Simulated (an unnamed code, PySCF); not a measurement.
Energy difference R1 → P1, each structure at its B3LYP-D3(BJ)/def2-TZVP stationary point, reached from a drawn start; harmonic modes at that level show minima.
R1, BClH6OSi (SMILES BO[SiH3].Cl) (charge 0, multiplicity 1, Z-matrix in Å and degrees):
```
O
B 1 1.3556
H 2 1.1919 1 117.73
H 2 1.1961 3 122.64 1 -180.00
Si 1 1.6774 2 132.11 3 -179.99
H 5 1.4746 1 107.30 2 -120.46
H 5 1.4746 6 110.76 1 116.82
H 5 1.4778 6 111.12 7 124.04
H 1 1.9233 2 114.11 3 0.04
Cl 9 1.2958 1 172.68 2 179.91
```
P1, BClH6OSi (SMILES BCl.O[SiH3]) (charge 0, multiplicity 1, Z-matrix in Å and degrees):
```
Si
O 1 1.6267
H 2 0.9659 1 116.08
H 1 1.4720 2 107.67 3 170.74
H 1 1.4724 4 113.95 2 -129.96
H 1 1.5385 4 103.64 5 -111.42
B 6 1.4855 1 131.73 4 -156.55
H 7 1.1878 6 96.82 1 96.92
H 7 1.1880 8 122.03 6 -97.87
Cl 7 1.8254 8 115.15 6 114.37
```

P less R. No zero-point or thermal terms. One arrangement of each flexible species, with no search for the lowest. No counterpoise correction.

Correlated levels freeze the cores.

Codes used: the unnamed code with Gaussian orbitals; PySCF for the D3/D4 terms. No computed number here is a measurement.

Problem. One of these levels gives 12.50 kcal/mol for the reaction energy. Which one is it?
(A) revPBE-D3(BJ)/def2-TZVPPD
(B) B2PLYP-D3(BJ)/def2-TZVPPD
(C) CAM-B3LYP-D4/def2-TZVPPD
(D) wB97M-V/def2-TZVPPD

Solution. C, CAM-B3LYP-D4/def2-TZVPPD. The others give 5.20 (revPBE-D3(BJ)/def2-TZVPPD), 9.50 (wB97M-V/def2-TZVPPD), 11.03 (B2PLYP-D3(BJ)/def2-TZVPPD)
